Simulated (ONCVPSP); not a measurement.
## Building the ONCV potential for Cm (PBE, scalar-relativistic).

| Item | Value |
| --- | --- |
| Element | curium |
| Generator | ONCVPSP 4.0.1 |
| Type | optimised norm-conserving Vanderbilt (ONCV) |
| Functional | PBE |
| Relativity | scalar-relativistic |
| Frozen core | [Xe] 4f14 5d10 5f7 |
| Valence charge | 11 |
| Reference configuration | 6s2 6p6 6d1 (charge +2) |
| Partial waves | 6s: rc 2.20 bohr, ncon 4, nbas 8, qcut 6.3 1/bohr, local; 6p: rc 2.50 bohr, ncon 4, nbas 7, qcut 5.5 1/bohr, 2 projectors, debl 2.7 Ha; 6d: rc 3.84 bohr, ncon 3, nbas 7, qcut 5.7 1/bohr, 1 projector |
| Local potential | the s channel |
| Core correction | Teter function fitted to the true core (icmod 2), fcfact 0.4 |

Poles of the logarithmic derivatives, all-electron (AE) and pseudo (PS). s: poles at -2.4, 3.2 (AE) and -2.4, 1.6 (PS) Ha. p: poles at -1.2, 3.0 (AE) and -1.2, 3.0 (PS) Ha. d: poles at -0.4, 1.1, 3.5 (AE) and -0.4, 1.0, 3.0 (PS) Ha. Test radii: s 2.23, p 2.53, d 3.90 bohr.

* Cutoffs needed: 13 Ha and 15 Ha (the cutoffs (Ha) at which the residual kinetic energy of the hardest occupied pseudo-wave falls to 1 and 0.1 mHa per electron)
* Ghost test: no bound ghost flagged; no localised positive-energy state flagged
* Configuration tests: 3 of 4 tests not solved or not reliable
* rms error of d²Exc/dni dnj: 9.47 mHa without and 1.94 mHa with the model core

Run time: the ONCVPSP run behind this needed 3.9 s (wall time) on one thread (processor not recorded).
